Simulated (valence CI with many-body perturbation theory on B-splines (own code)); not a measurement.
**Rn70+: electric-dipole lines**

Calculated by relativistic CI+MBPT: six valence electrons over a frozen Dirac-Fock core [Ne], radial functions for each j: 9 s, 9 p, 8 d, 6 f, 3 g, 1 h, with the one-electron correlation potential Σ1 (screened to all orders), the two-electron term Σ2, the three-electron term Σ3, Breit, model QED; selected single and double excitations, second order for the rest, scaled by the run's own slope (own B-spline code, finite nucleus).

The last digits are not significant, and no measured levels were compared; by estimate large intervals hold to a few tenths of a per cent, small ones and those within an open d or f shell to about a per cent. Among the levels kept, up to 1100 cm⁻¹ of a level comes from second order outside the variational space, and about a tenth of that is noise between levels of different J, which matters for small intervals.

Lines 1 to 50 of 117 in falling wavelength, among levels below 1222.9 eV, chosen from the strongest by gf and those to the six lowest levels. Wavelengths and rates use the calculated energies. Electric multipoles are in the length gauge with retardation, E1 and E2 with the static RPA response of the core. Weak lines are less certain than strong ones. Lines between different terms over intervals too small for the method are left out, as are lines whose strength nearly cancels. The highest levels of a list are the least certain.

Levels are named by their leading jj configuration (3d3/2^4 stands for four electrons in 3d with j = 3/2), which in mixed levels can hold well under half, so a name can repeat and another be missing. Letters in brackets count levels of one name in rising energy.

```tsv
λ vac (nm)	Upper	Lower	A (s⁻¹)	S (a.u.)
12.31	(3s^2 3p1/2^2 3d3/2^2) J=2	(3s^2 3p1/2^2 3p3/2 3d5/2) J=3	1.41e+07	6.50e-05
5.566	(3s^2 3p1/2 3p3/2^2 3d5/2) J=3 [a]	(3s^2 3p1/2^2 3d5/2^2) J=4	2.56e+07	1.53e-05
5.545	(3s 3p1/2^2 3p3/2^3) J=2	(3s^2 3p1/2 3p3/2^3) J=2	1.83e+10	7.70e-03
5.284	(3s 3p1/2^2 3p3/2^3) J=2	(3s^2 3p1/2 3p3/2^3) J=1	2.71e+10	9.85e-03
5.217	(3s^2 3p1/2 3p3/2^2 3d5/2) J=4 [b]	(3s^2 3p1/2^2 3d5/2^2) J=4	5.28e+07	3.33e-05
5.145	(3s^2 3p1/2 3p3/2^2 3d5/2) J=5	(3s^2 3p1/2^2 3d5/2^2) J=4	1.91e+07	1.41e-05
5.087	(3s^2 3p1/2 3p3/2^2 3d3/2) J=4	(3s^2 3p1/2^2 3d3/2 3d5/2) J=4	4.59e+07	2.68e-05
5.056	(3s 3p1/2^2 3p3/2^3) J=1	(3s^2 3p1/2 3p3/2^3) J=2	3.48e+10	6.65e-03
4.838	(3s 3p1/2^2 3p3/2^3) J=1	(3s^2 3p1/2 3p3/2^3) J=1	1.40e+10	2.34e-03
4.729	(3s^2 3p1/2 3p3/2^2 3d3/2) J=2 [a]	(3s^2 3p1/2 3p3/2^3) J=2	4.93e+09	1.29e-03
4.635	(3s^2 3p1/2 3p3/2^2 3d3/2) J=1 [a]	(3s^2 3p1/2 3p3/2^3) J=2	4.82e+10	7.10e-03
4.564	(3s^2 3p1/2 3p3/2^2 3d3/2) J=3 [a]	(3s^2 3p1/2 3p3/2^3) J=2	5.15e+09	1.69e-03
4.560	(3s^2 3p1/2^2 3d3/2 3d5/2) J=2	(3s^2 3p1/2^2 3p3/2 3d5/2) J=1	1.01e+10	2.37e-03
4.553	(3s^2 3p1/2^2 3p3/2 3d3/2) J=1	(3s^2 3p1/2^2 3p3/2^2) J=0	8.88e+09	1.24e-03
4.544	(3s^2 3p1/2^2 3d3/2 3d5/2) J=3	(3s^2 3p1/2^2 3p3/2 3d5/2) J=3	6.11e+09	1.98e-03
4.538	(3s^2 3p1/2 3p3/2^2 3d3/2) J=2 [a]	(3s^2 3p1/2 3p3/2^3) J=1	2.40e+09	5.53e-04
4.505	(3s^2 3p1/2 3p3/2^2 3d3/2) J=0	(3s^2 3p1/2 3p3/2^3) J=1	2.39e+10	1.08e-03
4.484	(3s^2 3p1/2 3p3/2^3) J=2	(3s^2 3p1/2^2 3p3/2 3d5/2) J=2	9.35e+07	2.08e-05
4.451	(3s^2 3p1/2^2 3d3/2 3d5/2) J=1	(3s^2 3p1/2^2 3p3/2 3d5/2) J=1	4.45e+09	5.82e-04
4.342	(3s^2 3p1/2^2 3p3/2 3d3/2) J=2	(3s^2 3p1/2^2 3p3/2^2) J=2	1.40e+10	2.84e-03
4.333	(3s^2 3p1/2^2 3d3/2 3d5/2) J=2	(3s^2 3p1/2^2 3p3/2 3d5/2) J=3	9.53e+09	1.91e-03
4.321	(3s^2 3p1/2^2 3d3/2^2) J=2	(3s^2 3p1/2^2 3p3/2 3d3/2) J=3	1.23e+10	2.45e-03
4.319	(3s^2 3p1/2^2 3d3/2^2) J=2	(3s^2 3p1/2^2 3p3/2 3d3/2) J=1	1.49e+10	2.95e-03
4.253	(3s^2 3p1/2^2 3d3/2 3d5/2) J=4	(3s^2 3p1/2^2 3p3/2 3d5/2) J=3	6.84e+09	2.34e-03
4.212	(3s^2 3p1/2^2 3d3/2 3d5/2) J=3	(3s^2 3p1/2^2 3p3/2 3d5/2) J=2	1.15e+10	2.97e-03
4.183	(3s^2 3p1/2^2 3p3/2 3d3/2) J=1	(3s^2 3p1/2^2 3p3/2^2) J=2	2.28e+10	2.47e-03
4.181	(3s^2 3p1/2^2 3p3/2 3d3/2) J=3	(3s^2 3p1/2^2 3p3/2^2) J=2	4.29e+09	1.08e-03
4.166	(3s^2 3p1/2 3p3/2^2 3d3/2) J=2 [b]	(3s^2 3p1/2 3p3/2^3) J=2	6.31e+09	1.13e-03
4.161	(3s^2 3p1/2^2 3d3/2^2) J=2	(3s^2 3p1/2^2 3p3/2 3d3/2) J=2	1.64e+10	2.91e-03
4.074	(3s^2 3p1/2^2 3d3/2 3d5/2) J=3	(3s^2 3p1/2^2 3p3/2 3d5/2) J=4	7.97e+09	1.86e-03
4.030	(3s^2 3p1/2^2 3d3/2 3d5/2) J=2	(3s^2 3p1/2^2 3p3/2 3d5/2) J=2	7.58e+08	1.22e-04
4.017	(3s^2 3p1/2 3p3/2^2 3d3/2) J=2 [b]	(3s^2 3p1/2 3p3/2^3) J=1	5.29e+08	8.47e-05
3.945	(3s^2 3p1/2 3p3/2^2 3d3/2) J=3 [b]	(3s^2 3p1/2 3p3/2^3) J=2	1.86e+09	3.95e-04
3.944	(3s^2 3p1/2^2 3d3/2 3d5/2) J=1	(3s^2 3p1/2^2 3p3/2 3d5/2) J=2	1.87e+10	1.70e-03
3.902	(3s^2 3p1/2^2 3d3/2^2) J=0	(3s^2 3p1/2^2 3p3/2 3d3/2) J=1	6.10e+10	1.79e-03
3.839	(3s^2 3p1/2^2 3d3/2 3d5/2) J=4	(3s^2 3p1/2^2 3p3/2 3d5/2) J=4	2.80e+10	7.05e-03
3.817	(3s^2 3p1/2 3p3/2^2 3d3/2) J=2 [c]	(3s^2 3p1/2 3p3/2^3) J=2	2.87e+09	3.95e-04
3.603	(3s^2 3p1/2 3p3/2^2 3d3/2) J=1 [b]	(3s^2 3p1/2 3p3/2^3) J=1	9.27e+09	6.42e-04
3.561	(3s^2 3p1/2 3p3/2^2 3d3/2) J=1 [c]	(3s^2 3p1/2 3p3/2^3) J=2	3.41e+09	2.28e-04
3.170	(3s^2 3p1/2 3p3/2^2 3d3/2) J=1 [a]	(3s^2 3p1/2^2 3d3/2^2) J=0	1.65e+08	7.76e-06
3.088	(3s^2 3p1/2 3p3/2^2 3d5/2) J=4 [b]	(3s^2 3p1/2^2 3d3/2 3d5/2) J=4	2.32e+08	3.04e-05
3.062	(3s^2 3p1/2 3p3/2^2 3d5/2) J=5	(3s^2 3p1/2^2 3d3/2 3d5/2) J=4	8.59e+08	1.34e-04
3.059	(3s^2 3p1/2 3p3/2^2 3d5/2) J=3 [a]	(3s^2 3p1/2^2 3d3/2 3d5/2) J=3	8.71e+07	8.62e-06
3.055	(3s^2 3p1/2 3p3/2^2 3d5/2) J=1 [a]	(3s^2 3p1/2^2 3d3/2 3d5/2) J=1	1.86e+08	7.85e-06
3.035	(3s^2 3p1/2 3p3/2^2 3d5/2) J=0	(3s^2 3p1/2^2 3d3/2 3d5/2) J=1	9.36e+08	1.29e-05
2.977	(3s^2 3p1/2 3p3/2^2 3d3/2) J=2 [a]	(3s^2 3p1/2^2 3d3/2^2) J=2	1.29e+08	8.39e-06
2.951	(3s^2 3p1/2 3p3/2^2 3d5/2) J=4 [b]	(3s^2 3p1/2^2 3d3/2 3d5/2) J=3	7.44e+08	8.49e-05
2.930	(3s^2 3p1/2 3p3/2^2 3d5/2) J=3 [a]	(3s^2 3p1/2 3p3/2^3) J=2	1.93e+09	1.67e-04
2.911	(3s^2 3p1/2 3p3/2^2 3d3/2) J=3 [a]	(3s^2 3p1/2^2 3d3/2^2) J=2	7.39e+08	6.30e-05
2.883	(3s^2 3p1/2 3p3/2^3) J=1	(3s^2 3p1/2^2 3p3/2 3d3/2) J=0	1.96e+08	6.97e-06
```

Timing: the run behind this took 7 min on one thread of Intel Xeon at 2.3 GHz. The host was shared with other jobs, which can slow a run.
